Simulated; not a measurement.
`F[SiH2][S][GeH3]` + `OC(O)F` → `OC(F)O[SiH2]F` + `[SH][GeH3]`  (ligand exchange at the Si–S bond)

Program: an electronic-structure code. Geometries: PBE0-D4/def2-TZVP. ΔE: electronic, gas phase. CBS: MP2 limit from def2 TZ/QZ plus the TZ coupled-cluster correction, frozen cores. DFT in def2-TZVPP. For Ge outer-core shells are correlated without core-valence functions, which leaves a few kJ/mol of doubt a bond. Scalar relativity is left out up to krypton. Each species was taken in one conformer, which may not be the lowest.

CCSD(T)/CBS gives -36.0 kJ/mol.

Problem. Another level gave -42.6 kJ/mol. Which?
A. HF/def2-TZVPP
B. PBE0/def2-TZVPP
C. ωB97X-V/def2-TZVPP
D. B2PLYP/def2-TZVPP

Solution. D. B2PLYP -42.6, ωB97X-V -38.6, PBE0 -29.0, HF/def2-TZVPP -55.5 kJ/mol.

Largest T1 diagnostic among the species: 0.012.

In def2-TZVPP, CCSD(T) changes the Hartree–Fock value by +15.6 kJ/mol (the triples alone add +3.1 kJ/mol) and MP2 changes it by +19.3 kJ/mol. The D4 term adds +4.0 kJ/mol with B3LYP and +2.0 kJ/mol with PBE0; it sums over pairs of atoms, weighted by their polarisabilities, and B3LYP, whose exchange is more repulsive, gets the larger term.

CCSD(T)/CBS has its own doubt, a few kJ/mol and more with outer-core shells, so smaller differences from it don't rank the levels.

B3LYP here is the variant with VWN-RPA as its local correlation; programs differ in this.

Wall times of runs on species here (6 to 10 atoms): PBE0-D4/def2-TZVPP single point (4 runs), 1.6 to 5.5 s each; CCSD(T)/def2-TZVPP single point (4 runs), 13 s to 2.9 min each. They ran on 2 to 4 threads of Arm Neoverse V1 or Intel Xeon Platinum 8488C (where recorded). Some hosts were shared, so the times are rough. The program was a development build.
